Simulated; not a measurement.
Reactions of H9MgNOSi3, SMILES `[SiH3][O][Mg][N]([SiH3])[SiH3]`.

Gas-phase electronic energies from the program, PBE0-D4/def2-TZVP geometries. CBS: MP2 limit from def2 TZ/QZ plus the TZ coupled-cluster correction, frozen cores. This one scheme is used for every species. DFT in def2-TZVPP. def2 core potentials past Kr. For Ge, In, Mg, Se, Sn outer-core shells are correlated without core-valence functions, which leaves a few kJ/mol of doubt a bond. Scalar relativity is left out up to krypton. Each species was taken in one conformer, which may not be the lowest.

```csv
reaction,r2SCAN-D4 (kJ/mol),B2PLYP (kJ/mol),ωB97X-V (kJ/mol)
`[SiH3][O][Mg][N]([SiH3])[SiH3]` + `F[Si]S` → `[F][Mg][O][SiH3]` + `[SiH3]N([SiH3])[Si]S`,-14,-10,-14
`[SiH3][O][Mg][N]([SiH3])[SiH3]` + `[OH][InH2]` → `[OH][Mg][O][SiH3]` + `[SiH3][N]([SiH3])[InH2]`,-21,-23,-25
`[SiH3][O][Mg][N]([SiH3])[SiH3]` + H₂S → `[SiH3][O][Mg][SH]` + `[SiH3]N[SiH3]`,-39,-41,-42
`[SiH3][O][Mg][N]([SiH3])[SiH3]` + `BCCl` → `BC([SiH3])Cl` + `[OH][Mg][N]([SiH3])[SiH3]`,110,119,113
`[SiH3][O][Mg][N]([SiH3])[SiH3]` + `BO[SiH2]S` → `BO[SiH2]S[SiH3]` + `[OH][Mg][N]([SiH3])[SiH3]`,55,66,57
`[SiH3][O][Mg][N]([SiH3])[SiH3]` + `[NH2][Sn][O][SiH3]` → `[SiH3][O][Mg][O][SiH3]` + `[NH2][Sn][N]([SiH3])[SiH3]`,-25,-26,-25
`[SiH3][O][Mg][N]([SiH3])[SiH3]` + `O[Si]1(O)CO1` → `O[Si]1(O[SiH3])CO1` + `[OH][Mg][N]([SiH3])[SiH3]`,20,19,17
`[SiH3][O][Mg][N]([SiH3])[SiH3]` + `[SiH3][NH][AlH][Cl]` → `[SiH3][N]([SiH3])[AlH][Cl]` + `[OH][Mg][N]([SiH3])[SiH3]`,66,73,65
`[SiH3][O][Mg][N]([SiH3])[SiH3]` + `[OH][GeH]([F])[SH]` → `[OH][GeH]([F])[S][SiH3]` + `[OH][Mg][N]([SiH3])[SiH3]`,56,65,57
`[SiH3][O][Mg][N]([SiH3])[SiH3]` + `C[SeH]` → `C[Se][SiH3]` + `[OH][Mg][N]([SiH3])[SiH3]`,58,66,61
```

(1) Give the CCSD(T)/CBS values in the same order. (Best estimate.)

Largest T1 diagnostic: 0.017, for `[OH][InH2]`.

Answers

(1) The calculation gave: -11, -25, -31, 116, 61, -30, 22, 68, 62, 63 kJ/mol.

Wall times of runs on species here (3 to 15 atoms): PBE0-D4/def2-TZVPP single point (26 runs), 0.25 to 9.5 s each on 2 to 4 threads, plus one NVIDIA H100 GPU for 3 of the runs; PBE0-D4/def2-TZVP vibrational analysis (23 runs), 2.9 s to 7.4 min each on 2 to 4 threads, plus one NVIDIA H100 GPU for 2 of the runs. They ran on various AMD EPYC, Arm Neoverse and Intel Xeon processors (where recorded). Some hosts and some GPUs were shared, and the program was a development build.
